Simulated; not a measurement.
The numbers below are computed, except where a source is named.
All-electron atom: Hf+ in [Xe] 4f14 5d1 6s1 5f1 (not the ground configuration).

Code: a radial shooting solver on a logarithmic mesh with Libxc functionals. Model: scalar-relativistic Kohn-Sham, Wu-Cohen GGA, spin-polarised, spherical densities, finite nucleus; open shells are filled with parallel spins first (spin-orbit coupling, left out, can overturn this in heavy ions); Fermi nuclear charge, rms radius 5.347 fm.

Energy parts (hartree):
total: -15074.4272
kinetic: 16510.8917
electron-nucleus: -37149.3401
Hartree: 5870.0784
exchange-correlation: -306.0572

Orbitals (lengths in bohr, moments of r in powers of bohr; <r^-3> diverges for s and p1/2; r(max) is where P^2 peaks):
orbital	occ.	eigenvalue (hartree)	<1/r>	r(max)	<r^4>	<r^-3>
1s up	1	-2398.756	83.77	0.01191	6.626e-07	-
1s down	1	-2398.755	83.77	0.01191	6.626e-07	-
2s up	1	-410.6803	19.56	0.06808	0.0001007	-
2s down	1	-410.6787	19.56	0.06808	0.0001007	-
2p up	3	-360.7958	17.85	0.05567	0.00007815	17780
2p down	3	-360.7944	17.85	0.05567	0.00007815	17780
3s up	1	-93.96430	7.237	0.1922	0.003734	-
3s down	1	-93.96390	7.237	0.1922	0.003734	-
3p up	3	-79.05383	6.712	0.1898	0.003988	3922
3p down	3	-79.05338	6.712	0.1898	0.003988	3922
3d up	5	-61.36785	6.350	0.1546	0.003094	510.0
3d down	5	-61.36690	6.350	0.1546	0.003094	510.0
4s up	1	-19.33333	3.067	0.4374	0.08919	-
4s down	1	-19.33203	3.067	0.4374	0.08918	-
4p up	3	-14.43958	2.792	0.4582	0.1189	900.0
4p down	3	-14.43824	2.792	0.4582	0.1188	900.0
4d up	5	-8.10738	2.475	0.4709	0.1801	99.21
4d down	5	-8.10558	2.475	0.4710	0.1798	99.22
5s up	1	-2.98400	1.174	1.015	3.099	-
5s down	1	-2.96613	1.178	1.014	3.039	-
5p up	3	-1.82564	0.9798	1.158	6.320	119.9
5p down	3	-1.79860	0.9874	1.154	6.068	122.1
4f up	7	-1.13534	1.917	0.4545	0.9377	15.54
4f down	7	-1.13005	1.922	0.4543	0.8872	15.61
6s up	1	-0.57499	0.4323	2.629	135.9	-
5d up	1	-0.56410	0.6242	1.619	43.93	5.772
5d down	0	-0.50853	0.6427	1.585	38.34	6.237
6s down	0	-0.49728	0.4380	2.621	125.8	-
6p up	0	-0.36130	0.3436	3.254	359.9	14.76
7s up	0	-0.19349	0.1832	6.482	3622	-
6d up	0	-0.15517	0.1938	6.064	3488	0.6206
5f up	1	-0.09604	0.1487	7.339	7343	0.02547

The highest occupied level is 5f up at -2.614 eV. The configuration is held as typed, so some empty levels lie below it. Spin moment in Bohr magnetons: 3. The electron density at the nucleus is 1.281e+06 e/bohr^3 (large components only). Summed over all electrons, <r^2> = 113.6 bohr^2, which gives a Langevin (diamagnetic) susceptibility term of -89.9 x 10^-6 cm^3/mol. The spin density at the nucleus is 83.60 e/bohr^3 (1s 0.28, 2s -0.14, 3s 0.13, 4s 0.15, 5s -5.24, 6s 88.42). The density falls to 0.001 e/bohr^3 at r = 4.29 bohr.

Timing: the calculation behind this took 0.32 s (wall time) on one thread (processor not recorded).
